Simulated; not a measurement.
A set of 12 reactions (germylene extrusion), with CCSD(T)/CBS values in kJ/mol:

```
                                                        reaction     ΔE
                      `C/[C]([GeH3])=C\F` → `C/C=C\F` + `[GeH2]`  162.9
                                `[F][GeH2][I]` → `[F][GeH]` + HI  198.0
                    `[OH][GeH]([Cl])[Cl]` → HCl + `[OH][Ge][Cl]`  107.3
            `[CH3][GeH2][AlH][Cl]` → `[AlH2][Cl]` + `[CH3][GeH]`  192.2
          `C[O][Ge]([CH3])([NH2])[Cl]` → `COC` + `[NH2][Ge][Cl]`  164.8
          `C[O][Ge]([CH3])([NH2])[Cl]` → `[CH3][Ge][Cl]` + `CON`  393.0
               `[OH][GeH2][GeH2][F]` → `[F][GeH]` + `[OH][GeH3]`  135.0
                `[NH2][Ge]([NH2])([F])[F]` → `[F][Ge][F]` + `NN`  270.6
            `[CH3][GeH2][AlH][Cl]` → `[CH3][AlH][Cl]` + `[GeH2]`  179.7
                    `[SiH3]N[CH2][GeH3]` → `[GeH2]` + `CN[SiH3]`  149.1
`C[N](C)[Ge]([CH3])([CH3])[N](C)C` → `CC` + `C[N](C)[Ge][N](C)C`   71.2
                                `[F][GeH2][I]` → `FI` + `[GeH2]`  463.4
```

Program: an electronic-structure code. Geometries: PBE0-D4/def2-TZVP. ΔE: electronic, gas phase. CCSD(T)/CBS adds triple-zeta CCSD(T) − MP2 to the extrapolated MP2 energy (def2 sets, frozen cores). This one scheme is used for every species. Double bonds are as drawn, so ΔE can hold a change between cis and trans. DFT in def2-TZVPP. B3LYP here is the variant with VWN-RPA as its local correlation; programs differ in this. Elements past krypton have def2 core potentials. For Ge, I outer-core shells are correlated without core-valence functions, which leaves a few kJ/mol of doubt a bond. Scalar relativity is left out up to krypton. Each species was taken in one conformer, which may not be the lowest.

Problem. Give the mean, mean absolute and largest difference (level minus CCSD(T)/CBS, kJ/mol) for: r2SCAN-D4, PBE0-D4, B3LYP-D4, ωB97M-V, B2PLYP, PBE, PBE0, B3LYP, HF/def2-TZVPP, SCS-MP2/def2-TZVPP, CCSD(T)/def2-TZVPP, MP2/def2-QZVPP, SCS-MP2/def2-QZVPP, MP2/CBS(def2). (An estimate is asked.)

Solution. The program gave:
| level | mean | mean absolute | largest |
| --- | --- | --- | --- |
| r2SCAN-D4 | 8.1 | 8.7 | 18.4 |
| PBE0-D4 | 3.4 | 7.9 | 13.3 |
| B3LYP-D4 | -21.9 | 21.9 | -34.7 |
| ωB97M-V | -10.9 | 10.9 | -19.2 |
| B2PLYP | -12.7 | 12.7 | -22.0 |
| PBE | -23.0 | 23.0 | -50.8 |
| PBE0 | -4.9 | 8.9 | -23.4 |
| B3LYP | -36.5 | 36.5 | -51.8 |
| HF/def2-TZVPP | -15.4 | 19.2 | -38.4 |
| SCS-MP2/def2-TZVPP | 10.1 | 10.1 | 21.3 |
| CCSD(T)/def2-TZVPP | 8.6 | 8.6 | 15.3 |
| MP2/def2-QZVPP | 20.4 | 20.4 | 38.4 |
| SCS-MP2/def2-QZVPP | 5.8 | 6.4 | 14.8 |
| MP2/CBS(def2) | 17.5 | 17.5 | 36.1 |

The largest T1 diagnostic in the set is 0.015, for `[F][Ge][F]` (customary mark 0.02).

CCSD(T)/CBS is a level of theory with its own doubt, and the functionals carry their triple-zeta basis error, so these figures describe this set and don't rank the functionals.

Wall times of runs on species here (2 to 27 atoms): PBE0-D4/def2-TZVPP single point (29 runs), 0.2 to 13 s each on 2 to 4 threads, plus one NVIDIA H100 GPU for 3 of the runs; r2SCAN-D4/def2-TZVPP single point (29 runs), 0.6 to 15 s each on 2 to 4 threads, plus one NVIDIA H100 GPU for 3 of the runs; wB97M-V/def2-TZVPP single point (29 runs), 0.8 to 17 s each on 2 to 4 threads, plus one NVIDIA H100 GPU for 3 of the runs; CCSD(T)/def2-QZVPP single point (14 runs), 0.95 s to 4.8 min each on 2 to 4 threads, plus one NVIDIA H100 GPU for 4 of the runs; CCSD(T)/def2-TZVPP single point (29 runs), 0.25 s to 6.5 min each on 2 to 4 threads, plus one NVIDIA H100 GPU for 5 of the runs; PBE0-D4/def2-TZVP vibrational analysis (22 runs), 1.5 s to 2.8 min each on 2 to 4 threads. They ran on various AMD EPYC, Arm Neoverse and Intel Xeon processors (where recorded). Some hosts and some GPUs were shared with other jobs. The program was a development build.
